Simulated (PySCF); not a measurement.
HS (SMILES [SH-]), charge -1, singlet, at a GFN2-xTB geometry.

The PySCF input:
```python
from pyscf import gto, scf, ci

mol = gto.M(
    atom='''
S    -0.000000   -0.000000   -0.078636
H     0.000000    0.000000    1.258176
''',
    basis='def2-tzvpp',
    charge=-1,
    spin=0,
    verbose=4,
    max_memory=1800,
)

mf = scf.RHF(mol)
mf.kernel()

myci = ci.CISD(mf, frozen=5)
myci.kernel()
print('E(CISD) = %.10f' % myci.e_tot)
```

Question: Estimate the number of basis functions that PySCF with CISD/def2-TZVPP returns for this input.

Answer: 56

Question: Give the SCF-reference Mulliken (on the basis functions themselves) charges in atom order at the level CISD/def2-TZVPP.

Answer: S1 -0.95, H2 -0.05

Question: Give the nuclear repulsion energy at the level CISD/def2-TZVPP.

Answer: 6.3336 Eh

Question: Give the SCF-reference HOMO energy at the level CISD/def2-TZVPP.

Answer: -2.07 eV

Question: Predict the SCF-reference HOMO-LUMO gap from CISD/def2-TZVPP.

Answer: 12.08 eV. The anion's LUMO is unbound, so this gap is set by the basis, which lacks diffuse functions; adding them would lower it a lot.
